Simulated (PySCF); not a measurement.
Stepwise substitution at one centre (In OCH3-N(CH3)2). Isolated molecules, 0 K electronic values unless said otherwise. One relaxed conformer stands for each flexible species; it need not be the lowest. Strings in code marks are SMILES.

The S1 excitation (TDA) from two functionals at the same geometries (PBE0-D4/def2-SVP), both in PySCF: PBE-D3(BJ)/def2-TZVP and B3LYP-D3(BJ)/def2-TZVP. B3LYP has the VWN-RPA correlation part, as in Gaussian. Excitations are Tamm–Dancoff values on a coarser integration grid. The basis has no diffuse functions, so Rydberg states are missing or too high.

```csv
species,PBE-D3(BJ)/def2-TZVP (eV)
0 of 3 OCH3 replaced by N(CH3)2 (`C[O][In]([O]C)[O]C`),3.30
1 of 3 OCH3 replaced by N(CH3)2 (`C[O][In]([O]C)[N](C)C`),2.69
2 of 3 OCH3 replaced by N(CH3)2,2.74
3 of 3 OCH3 replaced by N(CH3)2 (`C[N](C)[In]([N](C)C)[N](C)C`),2.94
```

**Question.** What does B3LYP-D3(BJ)/def2-TZVP give for each?

**Answer.** 
- 0 of 3 OCH3 replaced by N(CH3)2 (`C[O][In]([O]C)[O]C`): 3.90
- 1 of 3 OCH3 replaced by N(CH3)2 (`C[O][In]([O]C)[N](C)C`): 3.19
- 2 of 3 OCH3 replaced by N(CH3)2: 3.22
- 3 of 3 OCH3 replaced by N(CH3)2 (`C[N](C)[In]([N](C)C)[N](C)C`): 3.46
Over these rows, drawn at random from the members with no instability flagged (it was tested for open shells, ions and some series alone), PBE minus B3LYP-D3(BJ): mean -0.52 eV, from -0.60 eV to -0.49 eV.
